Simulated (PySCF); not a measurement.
Two species compared at the same levels of theory.

First species: 3,4-dimethylenecyclobut-1-ene, C6H6.
Atom-mapped SMILES: `[CH2:1]=[C:2]1[CH:3]=[CH:4][C:5]1=[CH2:6]` (hydrogens: H7, H8 on C1; H9 on C3; H10 on C4; H11, H12 on C6)

Second species: C₄H₆S₂Si.
InChI=1S/C4H6S2Si/c7-6-4-2-1-3-5-4/h1-3H,7H3

Levels: wB97X-D/def2-SVPD for dipole moment, HOMO energy, LUMO energy, HOMO–LUMO gap, static isotropic polarisability and electronic spatial extent ⟨r²⟩ about the centre of nuclear charge; TDDFT wB97X-D/def2-SVPD for lowest singlet excitation; TDA wB97X-D/def2-SVPD for lowest triplet excitation (Tamm–Dancoff); GFN2-xTB for rotational constant A and rotational constant C. Geometries: GFN2-xTB. Each species is one conformer at its optimised geometry, gas phase, non-relativistic unless stated. Electronic properties by PySCF.

The conformers computed, where there is a choice (atom-mapped SMILES and torsion angles):
- `[SiH3:1][S:2][c:3]1[cH:4][cH:5][cH:6][s:7]1`: Si1–S2–C3–C4 -176°

Values for the first species:

- Dipole moment: 0.68 D
- HOMO energy: -8.54 eV
- LUMO energy: 0.81 eV
- HOMO–LUMO gap: 9.35 eV
- Lowest singlet excitation: 5.18 eV
- Lowest triplet excitation (Tamm–Dancoff): 3.22 eV
- Static isotropic polarisability: 73.5 au
- Electronic spatial extent ⟨r²⟩ about the centre of nuclear charge: 520 bohr²
- Rotational constant A: 5.693 GHz
- Rotational constant C: 2.452 GHz

(1) Estimate the same properties for the second species, and the change in each.

Answers

(1) 
| property | first | second | second less first |
| --- | --- | --- | --- |
| dipole moment | 0.68 D | 1.01 D | +0.33 D |
| HOMO energy | -8.54 eV | -7.87 eV | +0.67 eV |
| LUMO energy | 0.81 eV | 1.10 eV | +0.29 eV |
| HOMO–LUMO gap | 9.35 eV | 8.97 eV | -0.38 eV |
| lowest singlet excitation | 5.18 eV | 4.79 eV | -0.39 eV |
| lowest triplet excitation (Tamm–Dancoff) | 3.22 eV | 3.48 eV | +0.26 eV |
| static isotropic polarisability | 73.5 au | 110.3 au | +36.8 au |
| electronic spatial extent ⟨r²⟩ about the centre of nuclear charge | 520 bohr² | 1365 bohr² | +845 bohr² |
| rotational constant A | 5.693 GHz | 3.414 GHz | -2.279 GHz |
| rotational constant C | 2.452 GHz | 0.815 GHz | -1.637 GHz |

On the first: The dipole equals about 2.3 × 10⁻³⁰ C·m (1 D = 3.33564 × 10⁻³⁰ C·m). No computed singlet falls in the visible range (750 to 380 nm, 1.65 to 3.26 eV); S1 lies 1.92 eV above its blue end.

On the second: The dipole matches unit charges of opposite sign 0.21 Å apart (1 e·Å = 4.8032 D). The vertical singlet–triplet gap S1 − T1 is 1.31 eV (TDDFT singlet less Tamm–Dancoff triplet; S1: HOMO→LUMO+1, weight 0.77; T1: HOMO→LUMO, weight 0.85).

Time and hardware: of two timed runs behind this (TDDFT wB97X-D/def2-SVPD; inputs of 12 to 13 atoms), the shorter took 23 s of wall time and the longer 40 s, on one thread (processor not recorded).
